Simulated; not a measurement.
Input: A basis named .json is the Basis Set Exchange file of that set.

Input:
```yaml
crystal:
  periodic: [false, false, false]
  atoms:
    - {symbol: Hg, position_ang: [0.00000000, 0.00000000, 0.00000000]}
basis:
  gaussian:
    orbitals: def2-TZVPPD.json
total_charge: 1
magnetization: {spin_polarized: true, initial_magnetization: 1}
correlation: {method: ccsd_t, electrons: outside_noble_gas}
scf: {lower_state_search: full}
```

### Question
What final total energy does it print?

### Answer
-152.59725 Eh (CCSD(T)/def2-TZVPPD). The basis has 62 functions.
